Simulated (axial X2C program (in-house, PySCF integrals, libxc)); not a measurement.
## RgH: from the spin-free to the two-component result

All values were computed with an in-house all-electron X2C program for linear molecules (integrals from PySCF). Spin-free means the one-electron spin-free X2C Hamiltonian; two-component (2c) means X2C with spin–orbit coupling and atomic mean-field two-electron Coulomb and Gaunt terms, so the difference of the two also holds small scalar two-electron terms. Basis: Rg dyall-v2z [12s14p11d8f], H dyall-v2z [5s1p] (cores contracted in-house); Gaussian nuclei, density fitting, unrestricted open shells. Masses: Rg 282 u (mass number), H 1.008 u.

Spin-free state: M_S = 0, Λ = 0 (closed shell); fragments Rg + H.

```tsv
level	Re (Å)	ωe (cm⁻¹)	De (eV)	μ (D)
PBE0	1.527	2762.7	3.335	-0.08
HF	1.520	2832.6	1.999	-0.54
MP2	1.518	2828.8	3.415	n/a
PBE50	1.517	2836.0	3.231	-0.24
BHandHLYP	1.524	2791.8	3.093	-0.20
```

Correlated methods: 12 electrons correlated (number of frozen shells: Rg 6 s, 5 p, 3 d, 2 f; H none), 130 virtual spin orbitals or spinors in MP2.

Dipoles are positive if H is the positive end.

Two-component determinant lowest at the distance of the search:

Ω = 0 (closed shell); fragments Rg + H.

```json
{"level": "PBE0", "Re (Å)": "1.537", "ωe (cm⁻¹)": "2671.4", "De (eV)": "2.657", "μ (D)": "0.01"}
{"level": "HF", "Re (Å)": "1.529", "ωe (cm⁻¹)": "2756.6", "De (eV)": "1.457", "μ (D)": "-0.32"}
{"level": "MP2", "Re (Å)": "1.519", "ωe (cm⁻¹)": "2802.6", "De (eV)": "2.636", "μ (D)": "n/a"}
{"level": "PBE50", "Re (Å)": "1.524", "ωe (cm⁻¹)": "2761.2", "De (eV)": "2.578", "μ (D)": "-0.11"}
{"level": "BHandHLYP", "Re (Å)": "1.533", "ωe (cm⁻¹)": "2704.6", "De (eV)": "2.440", "μ (D)": "-0.08"}
```

Question: From the two tables, how do the constants change at the MP2 level (2c against spin-free)?

Answer: At the MP2 level Re increases by 0.001 Å and ωe falls by 26.2 cm⁻¹; De changes by -0.779 eV.

The state is a single determinant with fixed occupations, the lowest that a limited PBE0 search found. The closed shell is kept restricted, so the energy runs too high when the bond is stretched far. De is counted from the lowest determinant-based energies of the atoms at the same level, without counterpoise correction. Without a current term, density functionals place determinants with orbital angular momentum somewhat too high.

Cost: 10 timed runs behind this (inputs of 2 atoms) took 1.6 to 4.5 s of wall time each (median 3.3 s), on one thread of Intel Xeon at 2.3 GHz. The hosts were shared with other jobs.
